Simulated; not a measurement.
Ge+, 31 electrons, occupied as [Ne] 3s2 3p5 3d10 4s2 4p2 (not the ground configuration). Method: scalar-relativistic Kohn-Sham, PBE, spin-polarised, spherical densities, finite nucleus; open shells are filled with parallel spins first; Fermi nuclear charge, rms radius 4.0742 fm; computed with a radial shooting solver on a logarithmic mesh with Libxc functionals.

Normalised radial functions P(r) = r R(r), r in bohr:

r           3p up    4s up    4p up
0.002063   0.0019   0.0293   0.0005
0.003103   0.0040   0.0421   0.0011
0.004629   0.0084   0.0590   0.0022
0.00696    0.0177   0.0810   0.0047
0.01047    0.0369   0.1064   0.0099
0.01574    0.0752   0.1300   0.0201
0.02367    0.1474   0.1401   0.0394
0.0356     0.2718   0.1163   0.0726
0.0531     0.4509   0.0383   0.1203
0.07986    0.6493  -0.0973   0.1723
0.1201     0.7160  -0.2234   0.1871
0.1806     0.4128  -0.1955   0.0994
0.2716    -0.3477   0.0726  -0.1093
0.4051    -1.1409   0.3614  -0.2979
0.6093    -1.3196   0.2599  -0.2319
0.9162    -0.8084  -0.2862   0.1480
1.378     -0.2579  -0.7587   0.5740
2.072     -0.0365  -0.7260   0.7140
3.091     -0.0017  -0.3464   0.4832
4.648     0.0000  -0.0722   0.1699
6.99      0.0000  -0.0050   0.0251

3p up: eigenvalue -137.12 eV, 1 radial node at r = 0.230 bohr, <r> = 0.639 bohr, 90 % of the charge inside 0.978 bohr. 4s up: eigenvalue -23.570 eV, 3 radial nodes at r = 0.0605, 0.249, 0.757 bohr, <r> = 1.92 bohr, 90 % of the charge inside 2.84 bohr. 4p up: eigenvalue -13.958 eV, 2 radial nodes at r = 0.224, 0.801 bohr, <r> = 2.33 bohr, 90 % of the charge inside 3.51 bohr.

Timing: the calculation behind this took 0.23 s (wall time) on one thread (processor not recorded).
